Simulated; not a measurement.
Reactions of FH4MoN3 (`[NH]=[Mo](=[NH])([NH2])[F]`).

Computed with an electronic-structure code on PBE0-D4/def2-TZVP structures; ΔE is electronic, products minus reactants. CCSD(T)/CBS is the MP2 limit (def2-TZVPP, def2-QZVPP) plus CCSD(T) − MP2 in def2-TZVPP, frozen cores. This one scheme is used for every species. Functionals use def2-TZVPP. Elements past krypton have def2 core potentials. For Mo outer-core shells are correlated without core-valence functions, which leaves a few kJ/mol of doubt a bond. One conformer a species, not always the lowest.

```json
{"reaction": "`[NH]=[Mo](=[NH])([NH2])[F]` + `CC(=N)CCl` → `[NH]=[Mo](=[NH])([NH2])[Cl]` + `CC(=N)CF`", "MP2/CBS(def2) (kJ/mol)": "-12", "B2PLYP (kJ/mol)": "-3", "CCSD(T)/CBS(def2) (kJ/mol)": "-1"}
{"reaction": "`[NH]=[Mo](=[NH])([NH2])[F]` + H₂O → `[NH]=[Mo](=[NH])([OH])[F]` + NH₃", "MP2/CBS(def2) (kJ/mol)": "-15", "B2PLYP (kJ/mol)": "-24", "CCSD(T)/CBS(def2) (kJ/mol)": "-17"}
{"reaction": "`[NH]=[Mo](=[NH])([NH2])[F]` + NH₃ → `[NH]=[Mo](=[NH])([NH2])[NH2]` + H–F", "MP2/CBS(def2) (kJ/mol)": "58", "B2PLYP (kJ/mol)": "75", "CCSD(T)/CBS(def2) (kJ/mol)": "63"}
{"reaction": "`[NH]=[Mo](=[NH])([NH2])[F]` + CH₄ → `[CH3][Mo](=[NH])(=[NH])[F]` + NH₃", "MP2/CBS(def2) (kJ/mol)": "74", "B2PLYP (kJ/mol)": "81", "CCSD(T)/CBS(def2) (kJ/mol)": "72"}
{"reaction": "`[NH]=[Mo](=[NH])([NH2])[F]` + `[CH3][Al]1[CH2][O]1` → `[CH3][Mo](=[NH])(=[NH])[F]` + `[NH2][Al]1[CH2][O]1`", "MP2/CBS(def2) (kJ/mol)": "-8", "B2PLYP (kJ/mol)": "-2", "CCSD(T)/CBS(def2) (kJ/mol)": "-8"}
```

Largest T1 diagnostic: 0.022, for `[NH]=[Mo](=[NH])([OH])[F]`.

Wall-clock times of runs on species here (2 to 11 atoms): PBE0-D4/def2-TZVPP single point (13 runs), 0.15 to 3.9 s each; PBE0-D4/def2-TZVP relaxation (13 runs), 0.76 to 30 s each; MP2/def2-QZVPP single point (9 runs), 8.5 to 39 s each; PBE0-D4/def2-TZVP vibrational analysis (12 runs), 0.8 s to 3.1 min each. They ran on 2 to 4 threads of various AMD EPYC, Arm Neoverse and Intel Xeon processors (where recorded). Some hosts were shared, so the times are rough. The program was a development build.
